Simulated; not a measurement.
Relaxations of different proposals for one formula. [AlH4]−. Multiplicity 1 throughout.

Level of theory: frozen-core CCSD(T)/def2-TZVPD, restricted.

```tsv
	start	first stationary point	final structure	point group	ΔE (kcal/mol)
A	square pyramidal with the centre at the apex	minimum (flattened first to the square-planar saddle of C, then slipped off it through numerical loss of symmetry)	same bonds, tetrahedral	Td	0.0
B	seesaw	minimum	same bonds, tetrahedral	Td	0.0
C	square planar	first-order saddle (D4h; square planar; against the end: Al–H 1.70 against 1.64 Å; sorted bond angles differing by up to 71°)	same bonds, tetrahedral	Td	0.0
D	tetrahedral	minimum	same bonds, tetrahedral	Td	0.0
E	trigonal monopyramidal	minimum	same bonds, tetrahedral	Td	0.0
```

A symmetric start tends to keep its symmetry and may stop on a saddle point; such points were followed down their imaginary modes. ΔE is the electronic energy of the final structure above the lowest one found. Bonds are judged by distance (1.2 times the sum of covalent radii, 1.32 for bridging hydrogen, 1.5 where pieces are held stiffly; atoms across a flat four-ring of two O, N, S or halogen bridges, and doubly bridged s-block atoms, are not joined). These are local relaxations, not a global search.
